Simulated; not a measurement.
Reactions of `CC(C)(C)C(=O)O`.

Computed with an electronic-structure code on PBE0-D4/def2-TZVP structures; ΔE is electronic, products minus reactants. CBS: MP2 limit from def2 TZ/QZ plus the TZ coupled-cluster correction, frozen cores. This one scheme is used for every species. Functionals use def2-TZVPP. B3LYP here is the variant with VWN-RPA as its local correlation; programs differ in this. One conformer a species, not always the lowest.

```
                                                         reaction  CCSD(T)/CBS(def2) (eV)
                  `CC(C)(C)C(=O)O` + NH₃ → `CC(C)(C)C(N)=O` + H₂O                       ?
`CC(C)(C)C(=O)O` + `CCc1ccccc1` → `CCc1cccc(C(=O)O)c1` + `CC(C)C`                   -0.07
              `CC(C)(C)C(=O)O` + propane → `CCCC(=O)O` + `CC(C)C`                    0.06
          `CC(C)(C)C(=O)O` + `O[Si]O` → `CC(C)(C)O[Si]O` + `O=CO`                    0.62
```

Fill in the missing values. (An estimate is asked.)

The program gave: `CC(C)(C)C(=O)O` + NH₃ → `CC(C)(C)C(N)=O` + H₂O: +0.04 eV.

Largest T1 diagnostic: 0.016, for `O=CO`.

Wall times of runs on species here: PBE0-D4/def2-TZVP vibrational analysis (6 runs), 0.8 s to 1.7 min each. They ran on 2 to 4 threads of various AMD EPYC and Intel Xeon processors (where recorded). Some shared hosts; development build.
